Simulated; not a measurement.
Input file for the program: U-B3LYP/cc-pVTZ on BFH4O (SMILES BF.O), a point of a bond scan (R = 0.871 Å).

Input:
```yaml
crystal:
  periodic: [false, false, false]
  atoms:
    - {symbol: B, position_ang: [-0.69712148, 0.24214872, 0.15347662]}
    - {symbol: H, position_ang: [-0.93346097, 0.39114783, 1.32104340]}
    - {symbol: H, position_ang: [-1.54976694, -0.17853158, -0.57952617]}
    - {symbol: F, position_ang: [0.15679436, 1.16836710, -0.40105240]}
    - {symbol: O, position_ang: [0.34632678, -1.19622151, 0.24625223]}
    - {symbol: H, position_ang: [1.04635459, -0.99378521, 0.72338658]}
    - {symbol: H, position_ang: [0.66293638, -1.39759941, -0.64584812]}
basis:
  gaussian:
    orbitals: cc-pVTZ
hamiltonian:
  xc: {name: B3LYP}
magnetization: {spin_polarized: true, initial_magnetization: 0}
```

Output:

```
WARN dft: RAYON_NUM_THREADS=1 ignored (pool sized by the plan → 1); use --threads N
Functional definition: B3LYP
integrals: 0.04 GiB planned
765 factors; their error is unknown
mean field: 0.57 GiB planned
mean field evaluation 1: about -5504.3380 eV, gradient 3.8e1 eV
mean field evaluation 2: about -5500.3824 eV, gradient 5.3e1 eV
mean field evaluation 4: about -5508.8627 eV, gradient 1.0e0 eV
mean field evaluation 8: about -5508.8583 eV, gradient 2.3e-1 eV
mean field -5508.85840484 eV, -202.4468123394 hartree, gradient 3.6e-5 eV, S^2 0.000000; 0 other end points of the search recorded, 0 dependent functions left out
reference -5508.85860478 eV, -202.4468196871 hartree; 13, 13 occupied and 133, 133 virtual orbitals, 765 factors
Total energy: -5508.85860478 eV, -202.4468196871 hartree
```

The calculation finished and met its thresholds.

Cost: about 4 core-seconds (a rough figure).
